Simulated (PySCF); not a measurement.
ClSn (SMILES [Cl][Sn+]), charge +1, singlet, at a GFN2-xTB geometry (such geometries of metal compounds can be far from the true shape) (all electrons, no relativity); PBE0/3-21G in PySCF.

Starting point, a job that works:

Input for PySCF:
```python
from pyscf import gto, scf, dft

mol = gto.Mole()
mol.atom = '''
    Sn   -0.00000000   -0.00000000   -0.58286497
    Cl    0.00000000    0.00000000    1.71430873
'''
mol.basis = '3-21g'
mol.charge = 1
mol.verbose = 4
mol.build()

mf = dft.RKS(mol)
mf.xc = 'pbe0'
mf.kernel()
```

It converges to -6456.03129 Eh.

Edit:
```diff
 mf.xc = 'pbe0'
+mf.grids.level = 0
 mf.kernel()
```

Problem. What happens when this is run?

Solution. grids.level = 0 is too coarse. The run ends without an error, but with the wrong result: -6456.00920 Eh against -6456.03129 Eh for the correct input (13.86 kcal/mol). Signs: electrons on the grid 65.998 in place of 66.000.

Edit:
```diff
 mol.charge = 1
+mol.unit = 'Bohr'
 mol.build()
```

Problem. What happens when this is run?

Solution. unit='Bohr' was typed over coordinates in ångström. The run ends without an error, but with the wrong result: -6453.32097 Eh against -6456.03129 Eh for the correct input (2.71 Eh). Signs: nuclear repulsion 370.02 Eh in place of 195.81 Eh.

Edit:
```diff
 '''
-mol.basis = '3-21g'
+mol.basis = '3-2g'
 mol.charge = 1
```

Problem. Predict the outcome of the edited job.

Solution. The basis name is misspelt as 3-2g. The program stops before any SCF cycle: `pyscf.lib.exceptions.BasisNotFoundError: 3-2g`.

Edit:
```diff
 mol.charge = 1
+mol.spin = 1
 mol.build()
```

Problem. What does the program do after this edit?

Solution. spin was given the multiplicity 2S+1, but PySCF reads 2S. The program stops before any SCF cycle: `RuntimeError: Electron number 66 and spin 1 are not consistent`.
